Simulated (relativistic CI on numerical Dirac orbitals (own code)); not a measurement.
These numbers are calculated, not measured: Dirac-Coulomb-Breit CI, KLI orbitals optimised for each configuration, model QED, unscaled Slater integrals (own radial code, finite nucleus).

The strongest absorption lines from the ground level of an ion, among the configurations computed and to levels below about 150 eV (vacuum wavelength in Å, gf): 84.292 (5.7), 131.89 (1.2), 134.41 (20), 136.04 (2.9), 141.19 (11), 149.29 (3.5), 209.97 (1), 214.25 (1.2).

Question: Which ion is it?
A. Ts17+
B. Nh11+
C. Ts13+
D. Ts15+

Answer: D. Ts15+ has 102 electrons and the ground level 6p⁶6d² ³F2; the strongest line goes to 6p⁶6d6f ³G°3. The pattern of lines fixes the number of electrons, and along that sequence the line energies rise steadily with the charge (about as its square where n changes within one kind of shell, about linearly where n is kept but much faster in heavy ions where fine structure, which grows about as Z⁴, sets the gap, and irregularly where shells cross), which fixes Z. Configurations outside the model, such as inner-shell arrays, can give stronger lines. At this charge energies of transitions that change n are usually good to better than 1 %, and those within a shell (Δn = 0) to a few per cent. Terms inside the open d or f shell come out 10 to 20 % too wide with unscaled integrals. Levels and lines within the n = 5 or 6 shells can be off by up to 10 % or somewhat more, and those that change n by about 2 %, since core polarisation is missing.

LS names give the leading component of a level, which can be under half, so a name can repeat, a term be missing and a line seem to break the LS rules.

The calculation behind this took 3 s of wall time on one thread of Intel Xeon Platinum 8375C (Ice Lake). The host was shared with other jobs, which can slow a run.
